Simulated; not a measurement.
Polarisability of the uranium ion U3+, [Rn] 5f3, at imaginary frequency. Method: scalar-relativistic Kohn-Sham, PBE, spin-polarised, spherical densities, finite nucleus; open shells are filled with parallel spins first (spin-orbit coupling, left out, can overturn this in heavy ions); Fermi nuclear charge, rms radius 5.8571 fm; computed with a radial shooting solver on a logarithmic mesh with Libxc functionals. Response by self-consistent Sternheimer equations with the Hartree and adiabatic LDA kernel, the relativistic mass of each level held fixed and spin-orbit coupling left out.

w (hartree)  alpha1(iw) (bohr^3)
0.00266                    11.46
0.0143                     11.43
0.0360                     11.30
0.0697                     10.92
0.118                      10.25
0.186                      9.443
0.280                      8.637
0.413                      7.794
0.605                      6.753
0.892                      5.401
1.35                       3.832
2.12                       2.341
3.59                       1.194
6.94                      0.4588
17.5                      0.1059

Static values: alpha1 = 11.46 bohr^3 (1.698 angstrom^3; uncoupled 24.17).

The calculation behind this took 3.7 s of wall time on one thread (processor not recorded).
